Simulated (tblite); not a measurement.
Species: C3H12N2Si.
Numbering: `[CH3:1][CH2:2][N:3]([CH3:4])[NH:5][SiH3:6]` (hydrogens: H7, H8, H9 on C1; H10, H11 on C2; H12, H13, H14 on C4; H15 on N5; H16, H17, H18 on Si6)

Cartesian coordinates in Å at the GFN2-xTB level; atoms count from 1:
```xyz
18
C3H12N2Si angstrom
C     -1.9259   -1.0959    0.1468
C     -1.2630    0.2734    0.1319
N     -0.1452    0.2983   -0.7991
C      0.4021    1.6326   -0.9485
N      0.8420   -0.6465   -0.4370
Si     1.9141   -0.6032    0.9110
H     -2.7920   -1.0835    0.8032
H     -1.2250   -1.8464    0.5012
H     -2.2453   -1.3630   -0.8570
H     -0.9414    0.5455    1.1505
H     -1.9763    1.0259   -0.2132
H      1.2546    1.5837   -1.6239
H     -0.3592    2.2754   -1.3880
H      0.7315    2.0668    0.0061
H      1.1083   -1.1806   -1.2516
H      2.8695    0.5167    0.9200
H      1.1220   -0.5178    2.1408
H      2.6207   -1.8752    0.7952
```

Level: GFN2-xTB in tblite, geometry and Hessian alike; calculated harmonic values, unscaled, isolated species. Errors from tens to a few hundred cm⁻¹ against measured bands are possible. Modes of hydrogen on silicon can be 10 to 20 % off. One conformer, not necessarily the lowest.

Harmonic wavenumbers (cm⁻¹): 47.1, 95.7, 150.4, 187.1, 212.4, 234.1, 252.0, 287.1, 404.6, 442.4, 490.9, 586.0, 611.3, 756.6, 769.6, 816.3, 835.8, 840.1, 886.2, 1030.1, 1057.3, 1076.1, 1103.5, 1146.2, 1182.2, 1225.0, 1266.2, 1331.6, 1342.5, 1399.4, 1406.6, 1473.6, 1481.4, 1484.7, 1487.7, 1499.8, 2170.7, 2238.1, 2284.4, 2838.4, 2873.5, 2966.0, 3012.1, 3020.5, 3040.9, 3047.4, 3052.6, 3410.6.

A = 3629, B = 2048, C = 1523 MHz; mass 104.077 u (most abundant isotopes); point group C1, symmetry number 1.

Problem. What is the zero-point energy?

Solution. Half the sum of the wavenumbers: 32427 cm⁻¹ = 92.71 kcal/mol.

Problem. What is S at 500 K and 1 bar for an ideal gas of classical rigid rotors and harmonic oscillators?

Solution. Translation 42.43, rotation 29.28, vibration 43.98: S = 115.7 cal/(mol K).

Problem. And Cp and H(500 K) − H(0)?

Solution. Cp = 52.16 cal/(mol K), of which vibrations give 44.21 (their classical limit is 48 R = 95.4); H(500 K) − H(0) = 15.43 kcal/mol without the zero-point energy, 11.46 from vibrations.

Problem. What must be added to the electronic energy to get the Gibbs energy at 500 K and 1 bar?

Solution. ZPE + [H(500 K) − H(0)] − T·S = 92.71 + 15.43 − 57.85 = 50.29 kcal/mol.

Problem. Blend soft modes into free rotors: weight 1/[1 + (100 cm⁻¹/ν̃)⁴] for the oscillator and the rest for a rotor with moment μB/(μ + B), μ = h/(8π²ν), B = 10⁻⁴⁴ kg m². What vibrational entropy results?

Solution. 41.42 cal/(mol K) in place of 43.98, which changes −T·S at 500 K by +1.28 kcal/mol.

Problem. Which modes carry the vibrational entropy at 500 K?

Solution. 47.1 cm⁻¹: 5.96; 95.7 cm⁻¹: 4.56; 150.4 cm⁻¹: 3.67; 187.1 cm⁻¹: 3.24; 212.4 cm⁻¹: 3.00; 234.1 cm⁻¹: 2.81 cal/(mol K); the other 42 give 20.75 together.

Hindered rotation and anharmonicity are outside this model. Other conformers, if any are populated, would add a mixing term that is left out. The structure is chiral; the term R ln 2 for an equal mix with its mirror image is left out.
